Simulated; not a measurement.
All-electron atom: Cd IV in [Kr] 4d9 (the NIST ground configuration).

All-electron calculation, scalar-relativistic Kohn-Sham, B86b exchange with PBE correlation, spin-unpolarised, spherical densities, point nucleus. Program: a radial shooting solver on a logarithmic mesh with Libxc functionals.

Energy parts (eV):
| part | energy |
|---|---|
| total | -152192.076 |
| kinetic | 158374.208 |
| electron-nucleus | -366364.444 |
| Hartree | 59986.759 |
| exchange-correlation | -4188.599 |

Orbitals (lengths in bohr, moments of r in powers of bohr; <r^-3> diverges for s and p1/2; r(90%) holds 90 % of the orbital's charge):
\begin{tabular}{lrrrrrr}
orbital & occ. & eigenvalue (eV) & <r^2> & <r^-3> & <r> & r(90%) \\ \hline
1s & 2 & -26565.37 & 0.001249 & - & 0.03040 & 0.0546 \\
2s & 2 & -3974.699 & 0.02043 & - & 0.1316 & 0.203 \\
2p & 6 & -3570.061 & 0.01611 & 4069 & 0.1149 & 0.187 \\
3s & 2 & -770.1749 & 0.1468 & - & 0.3583 & 0.527 \\
3p & 6 & -637.4387 & 0.1480 & 736.1 & 0.3570 & 0.537 \\
3d & 10 & -429.7635 & 0.1332 & 100.8 & 0.3347 & 0.529 \\
4s & 2 & -141.4857 & 0.8679 & - & 0.8757 & 1.27 \\
4p & 6 & -102.3076 & 1.036 & 126.6 & 0.9522 & 1.40 \\
4d & 9 & -45.8500 & 1.695 & 11.35 & 1.197 & 1.86 \\
\end{tabular}

The highest occupied level is 4d at -45.850 eV. The density falls to 0.001 e/bohr^3 at r = 3.03 bohr. Summed over all electrons, <r^2> = 25.86 bohr^2, which gives a Langevin (diamagnetic) susceptibility term of -20.5 x 10^-6 cm^3/mol.

Time and hardware: the run behind this took 0.12 s of wall time on one thread (processor not recorded).
